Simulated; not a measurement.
Pa18+, 73 electrons, occupied as [Xe] 4f14 5d4 5f1 (not the ground configuration).

Method: Dirac Kohn-Sham, exchange-only PBE, spin-unpolarised, spherical densities, point nucleus; open shells fill j = l - 1/2 first; computed with a radial shooting solver on a logarithmic mesh with Libxc functionals.

Energy parts (eV):
part                   energy
total              -739791.17
kinetic             903360.38
electron-nucleus  -1880238.54
Hartree             249342.17
exchange            -12255.18

Orbitals (lengths in bohr, moments of r in powers of bohr; <r^-3> diverges for s and p1/2):
| orbital | occ. | eigenvalue (eV) | <1/r> | <r^-3> |
|---|---|---|---|---|
| 1s1/2 | 2 | -113166.4 | 120.7 | - |
| 2s1/2 | 2 | -21345.96 | 30.42 | - |
| 2p1/2 | 2 | -20584.54 | 30.30 | - |
| 2p3/2 | 4 | -16956.20 | 22.50 | 33960 |
| 3s1/2 | 2 | -5636.587 | 11.08 | - |
| 3p1/2 | 2 | -5292.049 | 10.97 | - |
| 3p3/2 | 4 | -4457.712 | 8.907 | 8391 |
| 3d3/2 | 4 | -3912.638 | 8.811 | 1492 |
| 3d5/2 | 6 | -3742.344 | 8.391 | 1155 |
| 4s1/2 | 2 | -1689.086 | 4.751 | - |
| 4p1/2 | 2 | -1534.482 | 4.637 | - |
| 4p3/2 | 4 | -1317.075 | 3.930 | 2212 |
| 4d3/2 | 4 | -1070.830 | 3.752 | 368.5 |
| 4d5/2 | 6 | -1030.569 | 3.605 | 278.1 |
| 4f5/2 | 6 | -707.1199 | 3.342 | 68.48 |
| 4f7/2 | 8 | -696.6359 | 3.288 | 64.22 |
| 5s1/2 | 2 | -630.6183 | 2.164 | - |
| 5p1/2 | 2 | -569.1922 | 2.066 | - |
| 5p3/2 | 4 | -512.9671 | 1.823 | 581.5 |
| 5d3/2 | 4 | -419.4527 | 1.656 | 87.51 |
| 5d5/2 | 0 | -409.9465 | 1.609 | 66.44 |
| 5f5/2 | 1 | -300.6775 | 1.354 | 13.34 |
| 5f7/2 | 0 | -298.6525 | 1.341 | 12.61 |
| 6s1/2 | 0 | -320.4283 | 1.154 | - |
| 6p1/2 | 0 | -294.9009 | 1.100 | - |
| 6p3/2 | 0 | -274.9690 | 1.006 | 211.5 |
| 6d3/2 | 0 | -235.2941 | 0.9220 | 33.03 |
| 6d5/2 | 0 | -231.6815 | 0.9047 | 25.42 |
| 6f5/2 | 0 | -184.3961 | 0.7977 | 5.844 |
| 6f7/2 | 0 | -183.4968 | 0.7927 | 5.550 |

The highest occupied level is 5f5/2 at -300.68 eV. The configuration is held as typed, so some empty levels lie below it. Summed over all electrons, <r^2> = 13.65 bohr^2, which gives a Langevin (diamagnetic) susceptibility term of -10.8 x 10^-6 cm^3/mol.

The calculation behind this took 0.26 s on one thread (processor not recorded).
